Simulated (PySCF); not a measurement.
Cost against size for one kind of job: GIAO PBE0/pcSseg-1 NMR shielding, non-relativistic, gas phase (PySCF 2.14.0, density-fitted response routines); work: shieldings, charges and field gradients. Hardware: one thread, Arm Neoverse N1 (aarch64), no GPU, on a shared host. The host was shared with other jobs, so the times are rough. Peak memory is the resident size of the whole Python process, interpreter and libraries included.

```csv
species (SMILES),atoms,electrons,basis functions,SCF cycles,wall time,peak memory
BC[CH2][GaH][Cl],12,72,151,11,?,?
C=CC[O+](C)[AlH3-],17,56,164,14,?,?
C[C@@H](O)[C@@H](C)B(F)F,17,64,181,12,?,?
CC[SiH](CC)CF,20,66,191,12,54 s,0.85 GiB
C=CC[Si@H](S)N([SiH3])[SiH3],21,96,229,13,94 s,0.98 GiB
```

Estimate the withheld figures.

`BC[CH2][GaH][Cl]`: 35 s, 0.67 GiB; `C=CC[O+](C)[AlH3-]`: 36 s, 0.76 GiB; `C[C@@H](O)[C@@H](C)B(F)F`: 45 s, 0.82 GiB.

Which species took longest, and how many times the shortest run?

`C=CC[Si@H](S)N([SiH3])[SiH3]`, at 94 s: about 2.7 times the shortest (35 s).
